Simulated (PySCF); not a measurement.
Start geometry of Rh(C5H4F)(CO)2, `[O+]#[C-]->[Rh+]1234(<-[C-]#[O+])<-[cH]5[cH]->1[cH]->2[c-]->3(F)[cH]->45` from a GFN2-xTB structure with every atom displaced at random (by about 0.03 Å) (Å):
```
atom  x, y, z in Å
Rh1    0.0253   -0.0922   -0.8612
C2     1.1428   -0.1507    0.9911
F3     2.4233   -0.3065    1.1551
C4     0.6052    1.1366    1.0555
C5    -0.8832    0.8364    1.0121
C6    -1.0689   -0.5545    1.0299
C7     0.2401   -1.1960    1.1004
H8     1.0390    2.0962    1.1956
H9    -1.6687    1.5963    1.2433
H10   -2.0105   -1.0739    1.2276
H11    0.4070   -2.2387    1.2981
C12    1.2815   -0.0592   -2.1733
O13    1.9636   -0.0618   -3.0534
C14   -1.3911    0.0124   -2.1616
O15   -2.1381   -0.0205   -3.0155
```

**Question.** What comes out of this run: PySCF 2.14.0, PBE0-D3(BJ)/def2-SVP geometry optimisation, gas phase, def2 core potentials past Kr?

**Answer.** 
```
atom  x, y, z in Å
Rh1   -0.0098   -0.0294   -0.8366
C2     1.1381   -0.1329    1.1034
F3     2.4452   -0.2899    1.2164
C4     0.4822    1.1402    1.0957
C5    -0.8989    0.8629    1.0451
C6    -1.0787   -0.5702    1.0565
C7     0.1901   -1.1934    1.1522
H8     0.9708    2.1116    1.1134
H9    -1.6973    1.6022    1.0145
H10   -2.0379   -1.0854    1.0573
H11    0.4129   -2.2549    1.2258
C12    1.3175   -0.0564   -2.1304
O13    2.1378   -0.0705   -2.9291
C14   -1.2995   -0.0481   -2.1632
O15   -2.1055   -0.0620   -2.9771
```

The energy falls by 82.1 kJ/mol over 10 energy and gradient evaluations, the largest force component goes from 0.1022 to 3.9e-04 Eh/bohr, and the atoms move by 0.093 Å rms after alignment. The bond that changes most is C4–C5 (both ends carbon bonded to 2 C, Rh and H), which shortens by 0.109 Å. Bonds longer at the end by more than 0.005 Å: 12 of 19; shorter: 6. Among the angles that change most is Rh1–C5–H9, from 136.7° to 122.2°. Among the dihedrals that turn most is H9–C5–C6–Rh1, from 134° to 116°. Rotational constants go from 1419, 862.9, 614.0 to 1372, 870.3, 609.8 MHz. The orientation of the end geometry is arbitrary; only internal coordinates are fixed.

The run used 191 basis functions and 85 SCF cycles in all.

PBE0-D3(BJ)/def2-SVP frequencies: not computed here.

The PBE0-D3(BJ)/def2-SVP geometry optimisation behind this (15 atoms in its input) took 2.8 min of wall time on one thread of AMD EPYC 9R14, with a peak memory of 0.89 GiB. The host was shared, so the time is rough.
